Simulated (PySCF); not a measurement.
Species: C2H3NSe.
Cartesian coordinates in Å at the PBE0-D3(BJ)/def2-SVP level; atoms count from 1:
```
atom  x, y, z in Å
N1     1.9674   -1.2263   -0.0141
C2     1.1323   -0.4247   -0.0065
C3     0.0681    0.5589    0.0224
Se4   -1.6172   -0.0924   -0.7470
H5     0.3483    1.4299   -0.5880
H6    -0.1003    0.9055    1.0515
H7    -1.7646   -1.1800    0.2319
```

Method: PBE0-D3(BJ)/def2-SVP geometry optimisation, gas phase (PySCF 2.14.0).

Masses are those of the commonest isotopes; rigid-rotor values at the optimised geometry. The values belong to one conformer with, in the numbering `[N:1]#[C:2][CH2:3][SeH:4]`, C2–C3–Se4–H 61°.

(1) What are A, B and C (MHz)?

(2) Classify the top.

(3) Is it planar, by Δ = Ic − Ia − Ib?

(4) Give the other two planar moments, Paa and Pbb, and the rms extents of the mass along the axes.

(5) Predict some low-J microwave lines.

## Answers

(1) Ia = 24.71, Ib = 240.51, Ic = 258.89 u·Å²; 505379 MHz·u·Å²/I gives A = 20457, B = 2101, C = 1952 MHz.

(2) A near-prolate asymmetric top; Ray's κ = -0.984.

(3) Not planar: Δ = Ic − Ia − Ib = -6.33 u·Å². For a rigid frame Δ = −2 Σ m c², so Σ m c² = 3.17 u·Å² lies off the ab plane: 3.10 from hydrogen and 0.06 from heavier atoms. The atom farthest from that plane is 1.22 Å away.

(4) Paa = Σ m a² = (Ib + Ic − Ia)/2 = 237.35 and Pbb = Σ m b² = (Ia + Ic − Ib)/2 = 21.54 u·Å². With the mass M = 120.94 u, the rms extents √(P/M) along a, b and c are 1.40, 0.42, 0.16 Å.

(5) The dipole components are |μa| = 2.32 D, |μb| = 2.06 D, |μc| = 0.68 D. The squared components, which scale the intensities, stand as 1.00 : 0.78 : 0.09 (a : b : c). Some lines, for components of 0.1 D or more:

```json
{"type": "a", "branch": "Q", "J(Ka,Kc)": "4(1,3) ← 4(1,4)", "MHz": "1491", "lower level (cm⁻¹)": "1.942"}
{"type": "a", "branch": "Q", "J(Ka,Kc)": "5(1,4) ← 5(1,5)", "MHz": "2237", "lower level (cm⁻¹)": "2.605"}
{"type": "b", "branch": "R", "J(Ka,Kc)": "5(0,5) ← 4(1,4)", "MHz": "2553", "lower level (cm⁻¹)": "1.942"}
{"type": "a", "branch": "R", "J(Ka,Kc)": "2(0,2) ← 1(0,1)", "MHz": "8106", "lower level (cm⁻¹)": "0.135"}
{"type": "a", "branch": "R", "J(Ka,Kc)": "3(1,2) ← 2(1,1)", "MHz": "12383", "lower level (cm⁻¹)": "1.028"}
{"type": "a", "branch": "R", "J(Ka,Kc)": "4(2,2) ← 3(2,1)", "MHz": "16222", "lower level (cm⁻¹)": "3.270"}
{"type": "a", "branch": "R", "J(Ka,Kc)": "5(1,5) ← 4(1,4)", "MHz": "19890", "lower level (cm⁻¹)": "1.942"}
{"type": "a", "branch": "R", "J(Ka,Kc)": "5(2,4) ← 4(2,3)", "MHz": "20265", "lower level (cm⁻¹)": "3.811"}
{"type": "a", "branch": "R", "J(Ka,Kc)": "5(4,1) ← 4(4,0)", "MHz": "20269", "lower level (cm⁻¹)": "11.188"}
{"type": "a", "branch": "R", "J(Ka,Kc)": "5(1,4) ← 4(1,3)", "MHz": "20636", "lower level (cm⁻¹)": "1.992"}
{"type": "b", "branch": "Q", "J(Ka,Kc)": "5(2,4) ← 5(1,5)", "MHz": "56412", "lower level (cm⁻¹)": "2.605"}
{"type": "b", "branch": "R", "J(Ka,Kc)": "2(2,1) ← 1(1,0)", "MHz": "63322", "lower level (cm⁻¹)": "0.752"}
{"type": "b", "branch": "R", "J(Ka,Kc)": "3(2,1) ← 2(1,2)", "MHz": "67678", "lower level (cm⁻¹)": "1.013"}
{"type": "c", "branch": "R", "J(Ka,Kc)": "5(2,4) ← 4(1,4)", "MHz": "76302", "lower level (cm⁻¹)": "1.942"}
{"type": "b", "branch": "Q", "J(Ka,Kc)": "3(3,1) ← 3(2,2)", "MHz": "92150", "lower level (cm⁻¹)": "3.270"}
{"type": "b", "branch": "R", "J(Ka,Kc)": "3(3,0) ← 2(2,1)", "MHz": "104310", "lower level (cm⁻¹)": "2.865"}
{"type": "c", "branch": "R", "J(Ka,Kc)": "4(3,1) ← 3(2,1)", "MHz": "108361", "lower level (cm⁻¹)": "3.270"}
{"type": "b", "branch": "R", "J(Ka,Kc)": "5(3,3) ← 4(2,2)", "MHz": "112409", "lower level (cm⁻¹)": "3.812"}
{"type": "c", "branch": "R", "J(Ka,Kc)": "4(4,0) ← 3(3,0)", "MHz": "145223", "lower level (cm⁻¹)": "6.344"}
{"type": "c", "branch": "R", "J(Ka,Kc)": "4(4,1) ← 3(3,1)", "MHz": "145223", "lower level (cm⁻¹)": "6.344"}
{"type": "c", "branch": "R", "J(Ka,Kc)": "5(4,2) ← 4(3,2)", "MHz": "149276", "lower level (cm⁻¹)": "6.885"}
{"type": "c", "branch": "Q", "J(Ka,Kc)": "5(5,1) ← 5(4,1)", "MHz": "165867", "lower level (cm⁻¹)": "11.864"}
```

PBE0-D3(BJ)/def2-SVP frequencies: not computed here. These are rigid-rotor constants of the computed structure; measured ground-state constants (B0) also hold zero-point vibration. Quadrupole hyperfine structure (14N) is left out.

The run took 17 s of wall time on one thread of an Arm Neoverse V1, shared host, and the process peaked at 0.36 GiB of memory. These figures are those of the optimisation.
